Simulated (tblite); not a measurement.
Species: C6H14N2OSi.
Structure used (GFN2-xTB), in Å, numbered top down from 1:
```xyz
24
C6H14N2OSi angstrom
C     -2.2808    0.6874    1.5074
C     -2.1132   -0.1948    0.5339
Si    -1.3289    0.2025   -1.1432
O     -0.8082    1.7346   -1.2087
N      0.0221   -0.8494   -1.4480
C     -0.0952   -2.2750   -1.2935
C      1.3686   -0.3232   -1.3294
C      1.6586    0.0073    0.1034
N      1.4488    1.1665    0.5415
C      1.5972    1.4646    1.9315
H     -1.9978    1.7197    1.3759
H     -2.7146    0.4352    2.4645
H     -2.4292   -1.2158    0.7163
H     -2.2688    0.0755   -2.2528
H     -0.0278    1.9548   -0.6876
H     -1.1139   -2.5680   -1.5358
H      0.5865   -2.7857   -1.9801
H      0.1261   -2.6157   -0.2741
H      1.4369    0.5858   -1.9300
H      2.0818   -1.0608   -1.7090
H      1.9665   -0.8248    0.7538
H      0.6242    1.7731    2.3169
H      1.9678    0.6176    2.5242
H      2.2815    2.3083    2.0304
```

Computed values, GFN2-xTB/tblite, gas phase, harmonic and unscaled. This tight-binding method is rough: wavenumbers can miss measured ones by several per cent, in bad cases by 10 to 20. Modes of hydrogen on silicon can be 10 to 20 % off. One conformer, not necessarily the lowest.

Harmonic wavenumbers (cm⁻¹): 30.8, 56.3, 61.5, 86.1, 113.2, 136.3, 159.1, 182.0, 193.0, 204.2, 240.8, 280.8, 294.3, 358.4, 383.5, 426.3, 486.2, 500.6, 542.6, 620.3, 664.0, 667.4, 734.7, 897.2, 912.4, 922.0, 924.4, 932.1, 1008.5, 1020.9, 1038.6, 1040.7, 1083.0, 1094.4, 1106.7, 1129.0, 1180.7, 1203.2, 1283.4, 1284.0, 1299.5, 1334.4, 1390.5, 1419.1, 1422.1, 1457.8, 1461.3, 1471.4, 1491.2, 1505.5, 1668.4, 1744.5, 2281.6, 2827.1, 2881.4, 2893.4, 2940.7, 2944.7, 2976.2, 2985.5, 3000.7, 3023.5, 3029.6, 3060.3, 3097.4, 3443.5.

A = 1193, B = 1052, C = 766.6 MHz; mass 158.088 u (most abundant isotopes); point group C1, symmetry number 1.

Q: What is the zero-point energy?

A: Half the sum of the wavenumbers: 42267 cm⁻¹ = 120.85 kcal/mol.

Q: Entropy at 298.15 K, 1 bar (ideal gas, RRHO, classical rotation)?

A: Translation 41.11, rotation 30.19, vibration 46.39: S = 117.7 cal/(mol K).

Q: And Cp and H(298.15 K) − H(0)?

A: Cp = 50.71 cal/(mol K), of which vibrations give 42.76 (their classical limit is 66 R = 131.2); H(298.15 K) − H(0) = 9.33 kcal/mol without the zero-point energy, 6.96 from vibrations.

Q: What must be added to the electronic energy to get the Gibbs energy at 298.15 K and 1 bar?

A: ZPE + [H(298.15 K) − H(0)] − T·S = 120.85 + 9.33 − 35.09 = 95.09 kcal/mol.

Q: Which modes carry the vibrational entropy at 298.15 K?

A: 30.8 cm⁻¹: 5.78; 56.3 cm⁻¹: 4.58; 61.5 cm⁻¹: 4.41; 86.1 cm⁻¹: 3.75; 113.2 cm⁻¹: 3.21; 136.3 cm⁻¹: 2.86 cal/(mol K); the other 60 give 21.81 together.

Hindered rotation and anharmonicity are outside this model. Other conformers, if any are populated, would add a mixing term that is left out. The structure is chiral; the term R ln 2 for an equal mix with its mirror image is left out.

Time and hardware: the GFN2-xTB harmonic vibrations run behind this (24 atoms in its input) took 2.2 s on one thread of Arm Neoverse N1. The host was shared with other jobs, which can slow a run.
